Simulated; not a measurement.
The numbers below are computed, except where a source is named.
Task: The mean radii <r> (bohr) of the occupied orbitals of an atom or ion are listed with their occupations. Code: a radial shooting solver on a logarithmic mesh with Libxc functionals. Model: scalar-relativistic Kohn-Sham, LB94 model potential, spin-polarised, spherical densities, finite nucleus; Fermi nuclear charge, rms radius of each element as measured or else 0.836 A^(1/3) + 0.57 fm.

| orbital | occ. | <r> |
|---|---|---|
| 1s down | 1 | 0.01499 |
| 1s up | 1 | 0.01500 |
| 2s up | 1 | 0.06162 |
| 2s down | 1 | 0.06169 |
| 2p up | 3 | 0.05599 |

Name the element and its charge. Open shells, if any, are filled with parallel spins first.

Result: Z = 86, radon, charge +79: Rn79+ in [He] 2s2 2p3. The 1s radius gives Z: for a bare nucleus <r> = (2 gamma + 1)/(2Z) with gamma = sqrt(1 - (Z/c)^2), 0.01487 bohr for Z = 86, and screening makes it slightly larger (0.01499 here). The occupations add up to 7, and the charge is Z minus that.

Cost: the calculation behind this needed 0.11 s (wall time) on one thread (processor not recorded).
